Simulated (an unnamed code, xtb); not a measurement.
## Relative energy of two isomers of CH4BrGeNSi

Structure I: `N#C[SiH2][GeH2][Br]`, a singlet. Structure II: `N#C[Si@@H]([GeH3])Br`, a singlet. Both are isolated molecules in the gas phase, relaxed with PBE0-D3(BJ)/def2-SVP; the shapes shown needn't be the lowest conformers.

I (Å):

```xyz
9

C    -0.6554    4.0990   -1.5084
Br   -0.3128    0.9594    1.1047
Ge   -2.0982    1.2320   -0.3435
N    -0.3389    5.1214   -1.0613
Si   -1.1961    2.4563   -2.1793
H    -2.2042    2.7186   -3.2455
H    -0.0005    1.7657   -2.7334
H    -2.5833   -0.1687   -0.7510
H    -3.1967    2.0002    0.4055
```

II (Å):

```xyz
9

C    -0.5555    4.1020   -0.7796
Br   -3.6008    3.2631    0.1661
Ge   -1.2137    0.7514   -1.3121
N     0.3544    4.7429   -0.4515
Si   -1.9601    3.0102   -1.3120
H    -2.4183    3.5189   -2.6322
H    -0.0426    0.5993   -2.2958
H    -2.3853   -0.1440   -1.7433
H    -0.7673    0.3935    0.1119
```

Question: Which of the two would you expect CCSD(T)/def2-SVP + ΔMP2/def2-TZVPP electronic energies to favour?

Answer: Structure II; the calculation gives E(II) − E(I) = −0.095 eV.

Level by level:

```
                             level              geometry  E(II) − E(I) (eV)  departure from the last row (eV)  job, with rough time for the two
              PBE0-D3(BJ)/def2-SVP  PBE0-D3(BJ)/def2-SVP              −0.090                            +0.005             optimisation, 1.7 min
                       HF/def2-SVP  PBE0-D3(BJ)/def2-SVP              −0.006                            +0.090           part of the CCSD(T) run
                      MP2/def2-SVP  PBE0-D3(BJ)/def2-SVP              −0.090                            +0.006           part of the CCSD(T) run
                  CCSD(T)/def2-SVP  PBE0-D3(BJ)/def2-SVP              −0.070                            +0.026                      single point
CCSD(T)/def2-SVP + ΔMP2/def2-TZVPP  PBE0-D3(BJ)/def2-SVP              −0.095                                                  single point, 76 s
```

As drawn, II has 1 Br–Si, 1 Ge–H in place of 1 Br–Ge, 1 Si–H.

HF/def2-SVP finds them nearly level. The largest departure from CCSD(T)/def2-SVP + ΔMP2/def2-TZVPP is that of HF/def2-SVP, 0.090 eV. Levels run at GFN2-xTB geometries aren't shown. The last row adds to CCSD(T) the change of the MP2 difference between the two basis sets, here −0.026 eV.

With thermal terms from frequencies at re-optimised GFN2-xTB minima (ideal gas, soft modes damped towards free rotors, one conformer each, 298.15 K, 1 atm): the zero-point term adds +0.022 eV; ΔH is −0.070 and ΔG −0.092 eV.

The correlated steps freeze 25 core orbitals; the filled d shell of Br and Ge is correlated, in a basis made for valence electrons. Mirror images aren't counted in ΔG. Run with the unnamed code, xtb 6.7.1; the last row on 2 threads of Intel(R) Xeon(R) Platinum 8259CL CPU @ 2.50GHz (Skylake/Cascade Lake) on a shared host.

Wall times with 9 atoms in the input: unnamed code (10 runs), 0.58 to 69 s each. They ran on 2 threads of Intel Xeon Platinum 8259CL (Skylake/Cascade Lake). The machines were shared, so the times are rough. The unnamed code was a development build.
